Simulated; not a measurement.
The numbers below are computed, except where a source is named.
All-electron atom: No3+ in [Rn] 5f13 (the NIST ground configuration).

Level of theory: non-relativistic Kohn-Sham, LDA (Slater exchange, Perdew-Wang correlation), spin-unpolarised, spherical densities, point nucleus; relativity is left out, which matters for an element this heavy (a radial shooting solver on a logarithmic mesh with Libxc functionals).

Energy parts (eV):
total: -892023.48
kinetic: 891803.36
electron-nucleus: -2114885.04
Hartree: 344781.85
exchange-correlation: -13723.65

Orbitals (lengths in bohr, moments of r in powers of bohr; <r^-3> diverges for s and p1/2; r(max) is where P^2 peaks):
orbital  occ.  eigenvalue (eV)  <r^-3>       <r^4>    r(max)
1s          2        -124423.3       -   2.164e-07  0.009845
2s          2        -22055.33       -  0.00003328   0.05311
2p          6        -21419.25   38830  0.00002049   0.04104
3s          2        -5762.074       -    0.001036    0.1426
3p          6        -5442.501    8988   0.0008887    0.1333
3d         10        -4843.349    1655   0.0005544    0.1034
4s          2        -1545.572       -     0.01860    0.3070
4p          6        -1392.449    2441     0.01868    0.3027
4d         10        -1104.865   419.0     0.01835    0.2888
4f         14        -701.6321   114.3     0.01619    0.2398
5s          2        -357.9891       -      0.2952    0.6136
5p          6        -294.6819   637.4      0.3451    0.6271
5d         10        -181.6065   93.89      0.5139    0.6590
5f         13         -46.1224   15.40       2.126    0.7525
6s          2         -68.3753       -       7.823     1.313
6p          6         -50.6075   95.28       12.49     1.430

The highest occupied level is 5f at -46.122 eV. For comparison, the ionisation energy in NIST's Atomic Spectra Database is 41.5 eV (semi-empirical). In exact Kohn-Sham theory the highest level is minus the ionisation energy, but local and semilocal functionals leave it too shallow, through self-interaction and a potential that decays too fast; potentials with the right tail come closer. The electron density at the nucleus is 7.677e+05 e/bohr^3. Virial ratio -V/T = 2.00025. Summed over all electrons, <r^2> = 49.40 bohr^2, which gives a Langevin (diamagnetic) susceptibility term of -39.1 x 10^-6 cm^3/mol. The density falls to 0.001 e/bohr^3 at r = 3.32 bohr.

Beside tabulated values, note that spin-unpolarised runs miss the spin-polarisation part of the exchange energy of open shells.

Cost: the calculation behind this took 0.09 s of wall time on one thread (processor not recorded).
